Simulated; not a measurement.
Reactions of `C[O][Sn][OH]`.

Program: an electronic-structure code. Geometries: PBE0-D4/def2-TZVP. ΔE: electronic, gas phase. CCSD(T)/CBS adds triple-zeta CCSD(T) − MP2 to the extrapolated MP2 energy (def2 sets, frozen cores). DFT in def2-TZVPP. B3LYP here is the variant with VWN-RPA as its local correlation; programs differ in this. Elements past krypton have def2 core potentials. For Br, Ge, Sn outer-core shells are correlated without core-valence functions, which leaves a few kJ/mol of doubt a bond. Scalar relativity is left out up to krypton. Each species was taken in one conformer, which may not be the lowest.

```json
{"reaction": "`C[O][Sn][OH]` + `C1CNC1` → `CN1CCC1` + `[OH][Sn][OH]`", "B3LYP-D4 (kcal/mol)": "-10.4"}
{"reaction": "`C[O][Sn][OH]` + `CB1CN1` → `C[O][Sn][CH3]` + `OB1CN1`", "B3LYP-D4 (kcal/mol)": "2.8"}
{"reaction": "`C[O][Sn][OH]` + `[NH2][Al]([F])[Br]` → `C[NH][Al]([F])[Br]` + `[OH][Sn][OH]`", "B3LYP-D4 (kcal/mol)": "-2.8"}
{"reaction": "`C[O][Sn][OH]` + `C[S][Ge][F]` → `C[O][Sn][S]C` + `[OH][Ge][F]`", "B3LYP-D4 (kcal/mol)": "-3.8"}
{"reaction": "`C[O][Sn][OH]` + `O[Si]Br` → `[OH][Sn][Br]` + `CO[Si]O`", "B3LYP-D4 (kcal/mol)": "-19.4"}
```

Problem. Give the CCSD(T)/CBS values in the same order. (Best estimate.)

Solution. The program gave: -12.0, 3.3, -4.0, -4.0, -19.6 kcal/mol.

Largest T1 diagnostic: 0.018, for `[OH][Sn][OH]`.

Wall-clock times of runs on species here (4 to 14 atoms): PBE0-D4/def2-TZVPP single point (15 runs), 0.65 to 9.6 s each on 2 to 4 threads; PBE0-D4/def2-TZVP vibrational analysis (13 runs), 16 s to 3 min each on 2 to 4 threads, plus one NVIDIA H100 GPU for one of the runs. They ran on various AMD EPYC, Arm Neoverse and Intel Xeon processors (where recorded). Some hosts and some GPUs were shared, and the program was a development build.
